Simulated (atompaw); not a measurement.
## curium (Cm): variants of one PAW (atompaw) potential

Base potential:

```
Element                 : curium (Cm)
Generator               : atompaw 4.2.0.5
Type                    : PAW
Functional              : LDA (PW92)
Relativity              : scalar-relativistic
Frozen core             : [Xe] 4f14 5d10 5f7
Valence charge          : 11
Reference configuration : 6s2 6p6 6d1 7s2 7p0
Partial waves           : 6s (bound): rc 1.85 bohr; 7s (bound): rc 1.95 bohr; 6p (bound): rc 3.00 bohr; 7p (bound, empty): rc 2.55 bohr; 6d (bound): rc 3.00 bohr; 6d channel at 3.55 Ry: rc 3.00 bohr
Local potential         : ultrasoft scheme with l = 3 at 0 Ry, radius 2.90 bohr
Core correction         : smooth core density matched at 2.15 bohr
Augmentation charge     : sinc compensation charge, radius 2.35 bohr; PAW radius 3.00 bohr; waves and projectors: custom polynom2 7 10 vanderbiltortho
```

All-electron outer shells of the reference configuration (LDA (PW92), scalar-relativistic, ld1.x):

| shell | level (eV) | outermost node (bohr) | outermost maximum (bohr) |
| --- | --- | --- | --- |
| 5d | -121.03 | 0.40 | 0.73 |
| 6s | -56.28 | 0.71 | 1.23 |
| 6p | -26.10 | 0.82 | 1.49 |
| 5f | -6.92 | 0.40 | 0.91 |
| 7s | -4.70 | 1.60 | 3.23 |
| 6d | -2.18 | 0.98 | 2.25 |
| 7p | -1.18 | 2.06 | 4.76 |

Cutoffs, loose and tight: the cutoffs (Ry, on a coarse ladder) from which the occupation-weighted sum of valence levels, in a spherical-Bessel basis at the reference potential, stays within 10 and 1 mRy of its value at 400 Ry. They see the waves, projectors and local potential, not the compensation charge or the core. A dash means not determined.

| change | outcome | cutoff, loose | cutoff, tight | bound ghosts |
| --- | --- | --- | --- | --- |
| base | generated | 18 Ry | 45 Ry | none |
| wave 6d channel at 3.55 Ry: rc 3.00 bohr becomes 6d channel at 3.55 Ry: rc 2.82 bohr | generated | 18 Ry | 45 Ry | none |
| wave 6s (bound): rc 1.85 bohr becomes 6s (bound): rc 1.52 bohr | generated | 25 Ry | 45 Ry | none |
| augmentation sinc compensation charge, radius 2.35 bohr; PAW radius 3.00 bohr; waves and projectors: custom rrkj gramschmidtortho | generated | 18 Ry | 25 Ry | none |
| all radii scaled by about 1.13 (s 2.10, p 3.40, d 3.40 bohr); local potential ultrasoft scheme with l = 3 at 0 Ry, radius 3.30 bohr; augmentation sinc compensation charge, radius 2.66 bohr; PAW radius 3.40 bohr; waves and projectors: custom polynom2 7 10 vanderbiltortho; core correction smooth core density matched at 2.44 bohr | generated | 15 Ry | 25 Ry | none |
| local potential bessel scheme, radius 2.90 bohr | generated | 18 Ry | 40 Ry | none |
| augmentation besselshape compensation charge, radius 2.35 bohr; PAW radius 3.00 bohr; waves and projectors: custom polynom2 7 10 vanderbiltortho | generated | 18 Ry | 45 Ry | none |
| core correction smooth core density matched at 2.76 bohr | generated | 18 Ry | 45 Ry | none |

Cost: 7 timed runs behind this took 10 to 11 s of wall time each (median 10 s), on one thread (processor not recorded).
